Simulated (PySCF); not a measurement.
A geometry optimisation, step by step.

C7H7 (charge +1).
Atom-mapped SMILES: `[cH:1]1[cH:2][cH:3][cH:4][cH+:5][cH:6][cH:7]1` (hydrogens: H8 on C1; H9 on C2; H10 on C3; H11 on C4; H12 on C5; H13 on C6; H14 on C7)
Bond orders are those of one Lewis drawing.

Computed by this run: PySCF 2.14.0, B3LYP/def2-SVP geometry optimisation, gas phase; density fitting, grid level 1; the optimiser is geomeTRIC in internal coordinates, started from a GFN2-xTB structure. The frame can shift and turn from step to step; on so coarse a grid that alone can change the energy by a few meV, and forces under 0.02 eV/Å are noise.

Step 0: E = -7360.0641 eV, largest atomic force 0.383 eV/Å
```
atom  x, y, z in Å  |  force x, y, z in eV/Å
C1     -1.344    0.871   -0.076   -0.056   0.036  -0.007
C2     -1.520   -0.509   -0.048   -0.059  -0.023   0.004
C3     -0.551   -1.505    0.013   -0.027  -0.061  -0.007
C4      0.833   -1.368    0.061    0.033  -0.060   0.013
C5      1.589   -0.201    0.065    0.065  -0.004   0.002
C6      1.149    1.118    0.017    0.045   0.042   0.004
C7     -0.157    1.594   -0.048   -0.002   0.069   0.001
H8     -2.253    1.459   -0.124   -0.317   0.209  -0.021
H9     -2.547   -0.853   -0.079   -0.360  -0.124  -0.009
H10    -0.923   -2.523    0.026   -0.131  -0.360   0.000
H11     1.396   -2.293    0.105    0.197  -0.326   0.014
H12     2.664   -0.336    0.112    0.377  -0.048   0.014
H13     1.926    1.874    0.033    0.270   0.269  -0.002
H14    -0.263    2.673   -0.079   -0.036   0.381  -0.007
```

Step 1: E = -7360.0956 eV, largest atomic force 0.061 eV/Å
```
atom  x, y, z in Å  |  force x, y, z in eV/Å
C1     -1.352    0.875   -0.073   -0.050   0.034  -0.002
C2     -1.528   -0.513   -0.048   -0.058  -0.020  -0.002
C3     -0.553   -1.516    0.012   -0.020  -0.056   0.002
C4      0.839   -1.378    0.063    0.031  -0.051   0.001
C5      1.600   -0.203    0.065    0.060  -0.008   0.004
C6      1.157    1.124    0.017    0.042   0.043   0.001
C7     -0.157    1.604   -0.044   -0.005   0.058  -0.002
H8     -2.270    1.470   -0.122    0.016  -0.011   0.002
H9     -2.566   -0.861   -0.080    0.018   0.006   0.000
H10    -0.930   -2.545    0.021    0.006   0.018  -0.001
H11     1.408   -2.313    0.107   -0.010   0.016  -0.001
H12     2.686   -0.341    0.110   -0.019   0.003  -0.002
H13     1.942    1.887    0.030   -0.014  -0.014   0.000
H14    -0.263    2.694   -0.072    0.002  -0.020   0.000
```

Step 2: E = -7360.0958 eV, largest atomic force under 0.02 eV/Å
```
atom  x, y, z in Å  |  force x, y, z in eV/Å
C1     -1.353    0.876   -0.073    0.003  -0.002   0.001
C2     -1.529   -0.514   -0.048    0.003   0.001   0.000
C3     -0.554   -1.517    0.012    0.001   0.002   0.000
C4      0.840   -1.379    0.063   -0.002   0.002  -0.001
C5      1.602   -0.204    0.065   -0.003   0.000   0.000
C6      1.158    1.125    0.017   -0.002  -0.003   0.000
C7     -0.157    1.605   -0.043    0.000  -0.002   0.000
H8     -2.270    1.471   -0.121    0.000   0.000   0.000
H9     -2.567   -0.861   -0.080    0.001   0.000   0.000
H10    -0.930   -2.545    0.021    0.000   0.001   0.000
H11     1.408   -2.314    0.106    0.000   0.000  -0.001
H12     2.687   -0.341    0.110    0.000   0.000   0.000
H13     1.942    1.888    0.030    0.000   0.000   0.000
H14    -0.263    2.694   -0.072    0.000   0.000   0.000
```

Task: Summarise the path.

Result: The energy falls by 3.06 kJ/mol from step 0 to step 2; nine tenths of that is first reached at step 1. It falls at every step. The largest force goes from 0.383 to under 0.02 eV/Å. Among the bonds C3–H10 changes most (a near tie, within 0.001 Å, with another), from 1.084 to 1.095 Å; the atoms move by 0.018 Å rms after alignment.

Task: Follow the energy, the force and the coordinates that change most from start to end.

Result: 
```json
{"step": "0", "E above end (kJ/mol)": "3.06", "largest force (eV/Å)": "0.383", "C3–H10 (Å)": "1.084", "C7–H14 (Å)": "1.084", "C2–H9 (Å)": "1.084"}
{"step": "1", "E above end (kJ/mol)": "0.02", "largest force (eV/Å)": "0.061", "C3–H10 (Å)": "1.095", "C7–H14 (Å)": "1.095", "C2–H9 (Å)": "1.095"}
{"step": "2", "E above end (kJ/mol)": "0.00", "largest force (eV/Å)": "under 0.02", "C3–H10 (Å)": "1.095", "C7–H14 (Å)": "1.095", "C2–H9 (Å)": "1.095"}
```

What follows is the cost of the whole optimisation. Time: 11 s wall; peak memory 0.58 GiB. Hardware: an Arm Neoverse V2 with one thread, no GPU, on a shared host.
